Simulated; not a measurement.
The numbers below are computed, except where a source is named.
Problem. Md XLVII, configuration [Kr] 4d10 4f9. Level of theory: scalar-relativistic Kohn-Sham, LDA (Slater exchange, Perdew-Wang correlation), spin-unpolarised, spherical densities, point nucleus (a radial shooting solver on a logarithmic mesh with Libxc functionals). Some entries of the table are withheld. Estimate them.

orbital  occ.  eigenvalue (eV)  <1/r> (bohr^-1)  <r^2> (bohr^2)
1s          2              (1)            148.0       0.0001977
2s          2        -30378.67            34.89        0.002918
2p          6        -24628.21            27.27        0.002773
3s          2        -9285.582            12.74         0.01865
3p          6        -7720.261            10.65         0.02086
3d         10        -6578.479            9.757         0.01747
4s          2        -3756.062            5.755         0.08044
4p          6        -3225.332            4.957         0.09454
4d         10              (2)            4.529             (3)
4f          9        -2359.143            4.234         0.08537
5s          0        -1984.130            3.065          0.2617
5p          0        -1767.021            2.731          0.3057

Solution. 
(1) 1s eigenvalue (eV): -148539.9
(2) 4d eigenvalue (eV): -2780.861
(3) 4d <r^2> (bohr^2): 0.09819

Cost: the calculation behind this took 0.14 s (wall time) on one thread (processor not recorded).
